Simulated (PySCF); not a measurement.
Predicted microwave data (PBE0-D3(BJ)/def2-SVP geometry optimisation, gas phase in PySCF 2.14.0) for one isomer of C5H15NSi:

```
Rotational constants : A = 2923, B = 1403, C = 1154 MHz
Dipole components    : |μa| = 0.10 D, |μb| = 0.23 D, |μc| = 0.66 D
Inertial defect      : -95.17 u·Å²
κ                    : -0.72
```

Question: Which candidate fits, each taken in the one conformer that was computed?
A. SiHMe2(NMeEt), `[H][Si](C)(C)N(C)CC`
B. `[CH3:1][C:2]([CH3:3])([CH3:4])[SiH2:5][CH2:6][NH2:7]` with C2–Si5–C6–N7 -55°, Si5–C6–N7–H 179° and -63°

Answer: A. It is [H][Si](C)(C)N(C)CC, an asymmetric top, point group C1. The candidates at the same level (rigid rotor, commonest isotopes):

| SMILES | A (MHz) | B (MHz) | C (MHz) | μa (D) | μb (D) | μc (D) | Δ (u·Å²) | point group | rotor |
| --- | --- | --- | --- | --- | --- | --- | --- | --- | --- |
| [H][Si](C)(C)N(C)CC | 2923 | 1403 | 1154 | 0.10 | 0.23 | 0.66 | -95.17 | C1 | asymmetric top |
| CC(C)(C)[SiH2]CN | 3008 | 1397 | 1268 | 1.37 | 0.16 | 0.01 | -131.07 | C1 | asymmetric top |

`CC(C)(C)[SiH2]CN` has C 10 % too high. No structure here is proved a minimum.

Of two timed runs behind this (PBE0-D3(BJ)/def2-SVP geometry optimisation; inputs of 22 atoms), the shorter took 93 s of wall time and the longer 2.6 min, on 1 to 2 threads of Arm Neoverse N1 or Intel Xeon Platinum 8488C. The hosts were shared with other jobs.
